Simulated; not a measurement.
`NC([SiH3])[SiH2]Cl` + H₂ → `[SiH3]C[SiH2]Cl` + NH₃  (hydrogenolysis of a C–N bond)

Isolated molecules relaxed with PBE0-D4/def2-TZVP; ΔE leaves out vibrations. CBS: MP2 limit from def2 TZ/QZ plus the TZ coupled-cluster correction, frozen cores. This one scheme is used for every species. DFT in def2-TZVPP. B3LYP here is the variant with VWN-RPA as its local correlation; programs differ in this. One conformer a species, not always the lowest.

`NC([SiH3])[SiH2]Cl`:

```xyz
13

N    -0.549    1.170   -1.075
C     0.116   -0.038   -0.568
Si    1.465    0.326    0.709
Si   -1.181   -1.259   -0.001
Cl   -2.300   -0.373    1.491
H    -1.098    1.609   -0.345
H     0.125    1.855   -1.395
H     0.593   -0.558   -1.412
H     2.187   -0.902    1.139
H     0.865    0.990    1.896
H     2.437    1.269    0.087
H    -0.544   -2.472    0.568
H    -2.115   -1.616   -1.093
```

H₂:

Z-matrix (Å, degrees):
```
H
H 1 0.746
```

`[SiH3]C[SiH2]Cl`:

Z-matrix (Å, degrees):
```
Si
C 1 1.877
H 1 1.486 2 110.5
H 1 1.487 2 110.2 3 120.2
H 1 1.487 2 110.2 3 -120.2
Si 2 1.856 1 114.4 3 -179.9
H 2 1.095 1 108.8 3 -58.2
H 2 1.095 1 108.8 3 58.4
Cl 6 2.062 2 110.3 1 -179.8
H 6 1.483 2 111.0 1 -61.0
H 6 1.483 2 111.0 1 61.5
```

NH₃:

Z-matrix (Å, degrees):
```
N
H 1 1.013
H 1 1.013 2 107.1
H 1 1.013 2 107.1 3 -114.5
```

CCSD(T)/CBS gives -126.8 kJ/mol.

(1) Another level gave -131.1 kJ/mol. Which?
A. r2SCAN/def2-TZVPP
B. B2PLYP/def2-TZVPP
C. PBE-D4/def2-TZVPP
D. B3LYP-D4/def2-TZVPP

Largest T1 diagnostic among the species: 0.011.

Results:

(1) B. B2PLYP -131.1, r2SCAN -126.1, B3LYP-D4 -120.5, PBE-D4 -115.1 kJ/mol.

The D4 term adds +13.6 kJ/mol with B3LYP and +7.4 kJ/mol with PBE0; it sums over pairs of atoms, weighted by their polarisabilities, and B3LYP, whose exchange is more repulsive, gets the larger term. From PBE to PBE0 (25 % exact exchange), in def2-TZVPP and without D4, ΔE moves by −6.9 kJ/mol. In def2-TZVPP, CCSD(T) changes the Hartree–Fock value by +23.4 kJ/mol (the triples alone add +5.5 kJ/mol) and MP2 changes it by +24.4 kJ/mol.

CCSD(T)/CBS has its own doubt, a few kJ/mol and more with outer-core shells, so smaller differences from it don't rank the levels.

Wall times of runs on species here (2 to 13 atoms): PBE-D4/def2-TZVPP single point (4 runs), 0.1 to 4.1 s each; PBE0-D4/def2-TZVPP single point (4 runs), 0.05 to 5.5 s each; B3LYP-D4/def2-TZVPP single point (4 runs), 0.1 to 8 s each; PBE0-D4/def2-TZVP vibrational analysis (3 runs), 0.15 s to 3.5 min each; PBE0-D4/def2-TZVP relaxation (4 runs), 0.15 to 48 s each; CCSD(T)/def2-TZVPP single point (4 runs), 0.1 s to 15 min each. They ran on 2 to 4 threads of AMD EPYC 7R13 or Arm Neoverse V1 (where recorded). Some hosts were shared, so the times are rough. The program was a development build.
